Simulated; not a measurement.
Ionisation ladder of gold, from Au X to Au XIV. Each ion is in the ground configuration listed by NIST, and IE = E(next ion) - E(this ion). Method: scalar-relativistic Kohn-Sham, PBE, spin-unpolarised, spherical densities, point nucleus; computed with a radial shooting solver on a logarithmic mesh with Libxc functionals.

species           configuration  E (hartree)  IE, Delta-SCF (eV)  IE, NIST (eV)       kind  error (eV)
Au X              [Xe] 4f14 5d2  -18990.2327              147.82            149     theory        -1.2
Au XI             [Xe] 4f14 5d1  -18984.8005              166.68            168  semi-emp.        -1.5
Au XII                [Xe] 4f14  -18978.6752              252.99            248  semi-emp.        +5.0
Au XIII  [Kr] 4d10 4f14 5s2 5p5  -18969.3780              275.79            275     theory        +0.8
Au XIV   [Kr] 4d10 4f14 5s2 5p4  -18959.2430              298.95            299     theory        -0.1

Reference values: NIST Atomic Spectra Database (exp. = measured, semi-emp. = semi-empirical, theory = theoretical value adopted there). Errors are taken from the NIST values before rounding. The ionisation energy per charge of the ion left behind rises most, in proportion, at Au XII ([Xe] 4f14), from 15.153 to 21.083 eV. Spin polarisation and multiplet splitting are left out, so open shells lie too high by an amount that depends on their filling. Spin-orbit splitting is averaged out at the scalar-relativistic level.

Beside tabulated values, note that spin-unpolarised runs miss the spin-polarisation part of the exchange energy of open shells.

Run times: 6 timed runs behind this took 0.19 to 5.8 s of wall time each (median 0.21 s), on one thread (processor not recorded).
